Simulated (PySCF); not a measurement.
## Does the structure fit the spectrum?

A compound C7H9N gives the data below (simulated from a calculation) and was assigned the structure `C=C[C@H](C)/C=C/C#N`.

¹³C{¹H} NMR (computed): δ 153.5 (C), 135.0 (CH, 2C), 132.4 (CH, 2C), 131.8 (CH), 54.6 (CH2).

¹H NMR (400 MHz, computed): δ 7.65 (m, 2H), 7.53 (m, 1H), 7.48 (d, 2H), 3.82 (s, 2H), 0.69 (br s, 2H).

Computed data (PySCF): geometry from GFN2-xTB, GIAO PBE0/pcSseg-1 shieldings. Relativity neglected, no solvent, a single conformation, one averaged value for each set of equivalent atoms.

Shifts are taken against calculated references (same method and geometry level): TMS for ¹H (σref 31.72) and ¹³C (σref 186.93).

**Question.** Compare with the shifts computed for the proposed structure, pairing carbons in order of shift.

**Answer.** Atom-mapped SMILES (the numbers label the heavy atoms): `[CH2:1]=[CH:2][C@H:3]([CH3:4])/[CH:5]=[CH:6]/[C:7]#[N:8]` (H(Xn): hydrogen on atom n).

```csv
atom,computed for proposal,given list,difference
C5,168.6,153.5,+15.1
C2,148.7,135.0,+13.7
C7,122.5,135.0,-12.5
C1,122.2,132.4,-10.2
C6,103.9,132.4,-28.5
C3,52.3,131.8,-79.5
C4,23.6,54.6,-31.0
```

The rms difference is 35.4 ppm and the largest -79.5 ppm at C3 (allylic sp3 CH). The proposal also would give 7 carbon signals, not 5. The carbon types in order of shift don't match either: CH, CH, C, CH2, CH, CH, CH3 for the proposal against C, CH, CH, CH, CH, CH, CH2 in the data. The proposal doesn't fit.

**Question.** Which isomer fits?

**Answer.** `NCc1ccccc1`.

Carbon types of the structure: 1 × C, 5 × CH, 1 × CH2, leaving 2 H on heteroatoms. δC 153.5: substituted aromatic carbon. δC 135.0, 132.4, 131.8: aromatic CH; the aromatic region. δH 7.65, 7.53, 7.48: hydrogen on an aromatic CH; the ring current deshields protons in the ring plane. δH 3.82: hydrogen on an sp3 CH2 bonded to N, on an aromatic ring; its carbon carries N, hence the downfield position.

The data come from this structure; uniqueness wasn't tested.

The OH or NH signal is concentration- and solvent-dependent in practice; the value given is the gas-phase one. Shifts are as computed. Against solution values, carbons near 30 ppm lie about +3 ppm off and those near 130 ppm about +5 ppm. Of 1211 compounds with measured shifts, 218 miss one by over three times the rms of a fit or turn the order of signals round; such compounds aren't used in these exercises. Multiplicities follow the n + 1 count of equivalent neighbours, as no J values were calculated; m marks all less simple cases, F and P coupling included.

Cost: of two timed runs behind this (PBE0/pcSseg-1 NMR shielding; inputs of 17 atoms), the shorter took 26 s of wall time and the longer 35 s, on one thread of Arm Neoverse V1 (where recorded). Some hosts were shared with other jobs, which can slow a run.
